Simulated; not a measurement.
Exchange energies: the exact (Fock) value of the Kohn-Sham orbitals and density-functional approximations, as 100 (|E| - |E exact|)/|E exact|, negative where the magnitude is too small. Species: No87+ [Ne] 3s2 3p3; P [Ne] 3s2 3p3. Calculated with a radial shooting solver on a logarithmic mesh with Libxc functionals: non-relativistic Kohn-Sham, PBE, spin-polarised, spherical densities, point nucleus. Every spin shell is full or empty, so the densities are truly spherical. Functionals are evaluated on that one density, not self-consistently.

functional          No87+         P
exact (hartree)  -205.345  -22.6052
LDA                 -6.82     -8.08
B88                 +0.13     0.00
PBE                 -0.44     -0.52
PBEsol              -2.98     -3.52
PW91                -0.01     -0.11
AM05                -6.01     -7.04
G96                 +0.37     +0.07
revTPSS             -0.71     -0.42
MS2                 -0.17     +0.14
Tao-Mo              -0.44     -0.08
MVS                 -0.30     -0.19

Run times: of two timed runs behind this, the shorter took 0.11 s of wall time and the longer 0.13 s, on one thread (processor not recorded).
